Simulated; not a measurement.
Two members of one family (Series SnHX3), computed with an electronic-structure code in the gas phase; def2 core potentials for Sn, no spin–orbit coupling. The two geometries come from different levels. Binding counts from free atoms in the multiplicity of their measured ground term, without zero-point energy. A dash marks a value that wasn't run or was left out as unsound. The structures are stationary points that may keep the symmetry of their start. Remarks come from the PBE and PBE0 runs and from stability tests at other levels; not every state was tested. HOMO above LUMO (over both spins in singlets and doublets, within one spin in higher multiplets; at PBE or PBE0), or a gap under 0.15 eV within one spin, warns that the state may not be the lowest or that an electron is smeared out.

First: SnH(OMe)3 (singlet, charge 0, PBE-D4/def2-SVP geometry).

Cartesian coordinates in Å:
```
Sn 1.047 0.598 1.027
H 2.184 1.247 2.132
O -0.591 1.755 0.896
C -1.258 1.860 -0.352
H -1.892 2.774 -0.332
H -1.932 0.992 -0.550
H -0.562 1.951 -1.218
O 0.451 -1.237 1.591
C -0.875 -1.646 1.301
H -1.129 -2.500 1.967
H -0.993 -1.998 0.247
H -1.632 -0.847 1.477
O 1.829 0.447 -0.819
C 1.415 -0.624 -1.651
H 2.160 -0.735 -2.469
H 0.422 -0.438 -2.129
H 1.355 -1.600 -1.117
```

```csv
level,HOMO (eV),LUMO (eV),gap (eV),vertical triplet (eV),binding per atom (eV)
PBE-D4/def2-SVP,-6.05,-2.02,4.03,–,3.84
PBE-D4/def2-TZVP,-6.26,-2.24,4.02,4.06,3.83
r2SCAN-D4/def2-TZVP,-6.59,-2.01,4.58,4.33,3.75
PBE0-D4/def2-SVP,-7.67,-1.05,6.62,–,3.74
PBE0-D4/def2-TZVP,-7.82,-1.25,6.57,4.80,3.73
```

Remarks: gap within one spin near zero at PBE or PBE0 (triplet).

Second: SnHEt3 (singlet, charge 0, r2SCAN-D4/def2-SVP geometry).

```xyz
23

Sn    0.119   -0.319   -0.104
H     0.702   -1.872   -0.603
C     0.314   -0.161    2.058
C     1.750   -0.324    2.554
H    -0.347   -0.921    2.507
H    -0.096    0.822    2.351
H     1.817   -0.240    3.653
H     2.169   -1.306    2.278
H     2.420    0.444    2.132
C    -1.972   -0.139   -0.683
C    -2.868   -1.211   -0.069
H    -2.015   -0.172   -1.786
H    -2.304    0.872   -0.388
H    -3.921   -1.095   -0.380
H    -2.554   -2.226   -0.364
H    -2.853   -1.176    1.034
C     1.308    1.219   -1.084
C     1.272    1.137   -2.609
H     2.341    1.129   -0.708
H     0.931    2.195   -0.732
H     1.883    1.927   -3.078
H     1.657    0.170   -2.975
H     0.247    1.247   -3.003
```

Q: Estimate the same table for the second.

A: 
| level | HOMO (eV) | LUMO (eV) | gap (eV) | vertical triplet (eV) | binding per atom (eV) |
| --- | --- | --- | --- | --- | --- |
| PBE-D4/def2-SVP | -5.97 | 0.35 | 6.32 | – | 3.90 |
| PBE-D4/def2-TZVP | -6.03 | -0.09 | 5.94 | 5.74 | 3.88 |
| r2SCAN-D4/def2-TZVP | -6.24 | 0.39 | 6.62 | 5.94 | 3.84 |
| PBE0-D4/def2-SVP | -7.15 | 1.27 | 8.42 | – | 3.87 |
| PBE0-D4/def2-TZVP | -7.16 | 0.72 | 7.88 | 6.13 | 3.85 |

Remarks: gap within one spin near zero at PBE or PBE0 (triplet).

Run times: 20 timed runs behind this (inputs of 17 to 23 atoms) took 2.8 s to 2 min of wall time each (median 8 s), on 2 to 4 threads of AMD EPYC 7R13 or Intel Xeon at 2.7 GHz, plus one NVIDIA H100 GPU for 10 of the runs. Among them: PBE0-D4/def2-SVP single point (2 runs, 17 to 23 atoms), 2.9 to 4 s each on 2 to 4 threads, plus one NVIDIA H100 GPU for one of the runs; PBE-D4/def2-TZVP single point (4 runs, 17 to 23 atoms), 4 to 10 s each on 2 to 4 threads, plus one NVIDIA H100 GPU for 2 of the runs; PBE0-D4/def2-TZVP single point (6 runs, 17 to 23 atoms), 4.8 s to 2 min each on 2 to 4 threads, plus one NVIDIA H100 GPU for 3 of the runs; PBE-D4/def2-SVP relaxation (17 atoms), 61 s on 4 threads. The times give a sense of scale, and aren't a controlled comparison. The hosts and some GPUs were shared, and the program was a development build.
